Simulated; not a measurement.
Input (RPA@PBE/cc-pVQZ):

Input:
```yaml
crystal:
  periodic: [false, false, false]
  atoms:
    - {symbol: Ga, position_ang: [-0.03948009, -0.00409628, 0.01789663]}
    - {symbol: H, position_ang: [1.06030992, -0.38010390, 1.15746597]}
    - {symbol: H, position_ang: [0.12278560, 1.53990398, -0.47125681]}
    - {symbol: H, position_ang: [0.04078718, -1.03281531, -1.24100463]}
basis:
  gaussian:
    orbitals: cc-pVQZ
hamiltonian:
  xc: pbe
total_charge: -1
magnetization: {spin_polarized: true, initial_magnetization: 1}
correlation: {method: rpa, electrons: outside_noble_gas}
```

End of the output:

```
integrals: 0.20 GiB planned
930 factors; integrals over basis functions are off by at most 1.2e-3 eV
mean field: 0.56 GiB planned
mean field evaluation 1: about -52417.1077 eV, gradient 3.1e1 eV
mean field evaluation 2: about -52417.1075 eV, gradient 3.1e1 eV
mean field evaluation 4: about -52419.1438 eV, gradient 2.0e0 eV
mean field evaluation 8: about -52419.1775 eV, gradient 1.4e-2 eV
mean field evaluation 16: about -52419.1775 eV, gradient 3.4e-6 eV
mean field -52419.17750457 eV, -1926.3692422981 hartree, gradient 3.4e-6 eV, S^2 0.751678; 0 other end points of the search recorded, 0 dependent functions left out
14 core orbitals not correlated
reference -52381.00170434 eV, -1924.9663075162 hartree; 4, 3 occupied and 140, 141 virtual orbitals, 930 factors
Total energy: -52387.97303121 eV, -1925.2224990535 hartree
```
